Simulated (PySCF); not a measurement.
This PySCF input asks for the NMR shieldings of `[CH3][Ga@@H-]1[F+][Ga@H-]([CH2]Cl)[Cl+]1`, C2H7Cl2FGa2; the geometry comes from GFN2-xTB.

```python
import basis_set_exchange as bse
import numpy as np
from pyscf import gto, dft
from pyscf.prop import nmr

atoms = """
C     2.561374    0.144119   -0.327615
Ga    1.602785   -0.583025    1.287614
F    -0.023239   -1.574961    0.588703
Ga   -1.642094   -0.371836    0.991522
C    -2.267668    0.502420   -0.700125
Cl   -3.216525    1.517409    0.483765
Cl   -0.056133    0.878597    1.980421
H     2.400662   -0.524654   -1.177548
H     2.148775    1.124599   -0.583377
H     3.636793    0.251919   -0.178682
H     1.920166   -1.428639    2.544523
H    -2.452235   -1.196261    1.984504
H    -2.992604    0.070550   -1.387476
H    -1.620735    1.189289   -1.248369
"""
names = dict.fromkeys(["C", "Ga", "F", "Cl", "H"], "pcSseg-1")
basis = {el: gto.basis.parse(bse.get_basis(n, elements=[el], fmt="nwchem")) for el, n in names.items()}
mol = gto.M(atom=atoms, basis=basis, charge=0, verbose=0)
mf = dft.RKS(mol, xc="PBE0")
mf.grids.level = 2
mf.grids.alignment = dft.numint.BLKSIZE   # the property module wants whole blocks of grid points
mf.conv_tol = 1e-9
mf.kernel()

calc = nmr.RKS(mf)   # GIAO
C = mf.mo_coeff
Co = C[:, mf.mo_occ > 0]
resp = mf.gen_response(singlet=True, hermi=2)
def vind(x):   # induced exchange potential for any number of trial vectors
    d = np.einsum("pi,xij,qj->xpq", C, 2 * x.reshape(-1, C.shape[1], Co.shape[1]), Co, optimize=True)
    return np.einsum("xpq,pi,qj->xij", resp(d - d.transpose(0, 2, 1)), C, Co, optimize=True).ravel()
mo1, _ = nmr.rhf.solve_mo1(calc, with_cphf=vind)
sigma = calc.kernel(mo1)
for i, s in enumerate(sigma):   # ppm
    print("%2d %-2s %9.2f" % (i, mol.atom_pure_symbol(i), np.trace(s) / 3))
```

Problem. What does it print?

Solution. 
```
 0 C     185.69
 1 Ga   1433.73
 2 F     315.86
 3 Ga   1577.58
 4 C     154.65
 5 Cl    991.32
 6 Cl    908.11
 7 H      31.07
 8 H      31.12
 9 H      31.20
10 H      26.02
11 H      26.77
12 H      28.48
13 H      28.56
```

These numbers come from an equivalent density-fitted implementation of the same equations, which agrees with the script to about 0.01 ppm for H and up to a few tenths of a ppm for heavy atoms, so last digits may differ.

Relativistic effects, spin–orbit coupling among them, are left out; they matter for Ga and for the light atoms bonded to it.

Size and cost of the density-fitted run: 216 basis functions, 100 s wall time on 1 thread of an Arm Neoverse N1, shared host; peak memory 0.97 GiB.
